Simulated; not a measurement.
Gas-phase electronic energies from the program, PBE0-D4/def2-TZVP geometries. CCSD(T)/CBS is the MP2 limit (def2-TZVPP, def2-QZVPP) plus CCSD(T) − MP2 in def2-TZVPP, frozen cores. This one scheme is used for every species. DFT in def2-TZVPP. HSE06 is defined as in plane-wave codes. Each species was taken in one conformer, which may not be the lowest.

Consider the cleavage of the Si–Si bond: `CC[SiH](F)[SiH3]` + `[F][AlH][SH]` → `[F][AlH][S][SiH3]` + `CC[SiH2]F`.

`CC[SiH](F)[SiH3]`:

```xyz
14

C    -0.201   -0.595    2.229
C     0.484   -0.353    0.885
Si   -0.678    0.231   -0.454
F    -1.376    1.601    0.029
Si    0.421    0.630   -2.488
H     0.513   -0.937    2.983
H    -0.983   -1.353    2.146
H    -0.668    0.318    2.605
H     1.290    0.381    0.989
H     0.959   -1.273    0.521
H    -1.776   -0.761   -0.639
H     1.042   -0.640   -2.961
H     1.498    1.642   -2.315
H    -0.526    1.110   -3.530
```

`[F][AlH][SH]`:

Cartesian coordinates in Å:
```
F 0.836 0.352 -1.936
Al 0.374 0.308 -0.357
S -1.114 -1.180 0.168
H 1.008 1.311 0.670
H -1.104 -0.791 1.456
```

`[F][AlH][S][SiH3]`:

```xyz
8

F    -3.032   -1.277   -0.866
Al   -1.743   -0.512   -0.186
S     0.152   -0.815   -1.191
Si    1.422    0.360    0.071
H    -1.963    0.357    1.101
H     2.049    1.430   -0.742
H     2.478   -0.514    0.637
H     0.638    0.971    1.175
```

`CC[SiH2]F`:

```xyz
11

C     0.730   -0.327   -1.175
C    -0.204    0.574   -0.369
Si   -0.535   -0.032    1.357
F    -1.210   -1.488    1.289
H     0.315   -1.331   -1.284
H     0.900    0.070   -2.178
H     1.704   -0.427   -0.690
H     0.213    1.585   -0.282
H    -1.166    0.691   -0.881
H     0.728   -0.176    2.129
H    -1.475    0.861    2.082
```

| level | ΔE (kJ/mol) |
| --- | --- |
| r2SCAN0-D4 | -66.2 |
| HSE06-D4 | -59.1 |
| r2SCAN0 | -66.6 |
| MP2/def2-QZVPP | -77.5 |

What does CCSD(T)/CBS give? (Best estimate.)

The program gave: -67.7 kJ/mol. The listed levels differ from it by 1.5, 8.6, 1.1, -9.8 kJ/mol.

Largest T1 diagnostic among the species: 0.012.

From PBE to PBE0 (25 % exact exchange), in def2-TZVPP and without D4, ΔE moves by −6.0 kJ/mol. At CCSD(T), def2-SVP lies +7.1 kJ/mol from the extrapolated value and def2-TZVPP +3.2 kJ/mol. Leaving LDA and LC-ωPBE aside and taking each functional with its dispersion term where it has one, the values, not all of them listed here, spread over 15.9 kJ/mol, from ωB97M-V to PBE-D4.

CCSD(T)/CBS has its own doubt, a few kJ/mol and more with outer-core shells, so smaller differences from it don't rank the levels.

Wall times of runs on species here (5 to 14 atoms): PBE-D4/def2-TZVPP single point (4 runs), 0.95 to 3.6 s each on 2 to 4 threads; CCSD(T)/def2-SVP single point (4 runs), 0.5 to 6.5 s each on 2 to 4 threads; r2SCAN0-D4/def2-TZVPP single point (4 runs), 1.8 to 8.5 s each on 2 to 4 threads; MP2/def2-QZVPP single point (2 runs), 21 to 34 s each on 2 to 4 threads; CCSD(T)/def2-TZVPP single point (4 runs), 6.5 s to 8 min each on 2 to 4 threads, plus one NVIDIA H100 GPU for one of the runs; CCSD(T)/def2-QZVPP single point (2 runs), 43 s to 4.3 min each on 2 threads, plus one NVIDIA H100 GPU for one of the runs. They ran on various AMD EPYC, Arm Neoverse and Intel Xeon processors (where recorded). Some hosts and some GPUs were shared, and the program was a development build.
